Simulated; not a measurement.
Task: The mean radii <r> (bohr) of the occupied orbitals of an atom or ion are listed with their occupations. Calculated with a radial shooting solver on a logarithmic mesh with Libxc functionals: scalar-relativistic Kohn-Sham, r2SCAN, spin-unpolarised, spherical densities, finite nucleus; meta-GGA in the generalised Kohn-Sham scheme; Fermi nuclear charge, rms radius of each element as measured or else 0.836 A^(1/3) + 0.57 fm.

orbital  occ.      <r>
1s          2  0.01504
2s          2  0.06324
2p          6  0.05800
3s          2   0.1619
3p          6   0.1643
3d         10   0.1489
4s          2   0.3330
4p          6   0.3478
4d          8   0.3483

Name the element and its charge.

Result: Z = 86, radon, charge +42: Rn42+ in [Kr] 4d8. The 1s radius gives Z: for a bare nucleus <r> = (2 gamma + 1)/(2Z) with gamma = sqrt(1 - (Z/c)^2), 0.01487 bohr for Z = 86, and screening makes it slightly larger (0.01504 here). The occupations add up to 44, and the charge is Z minus that.

Time and hardware: the calculation behind this took 0.11 s on one thread (processor not recorded).
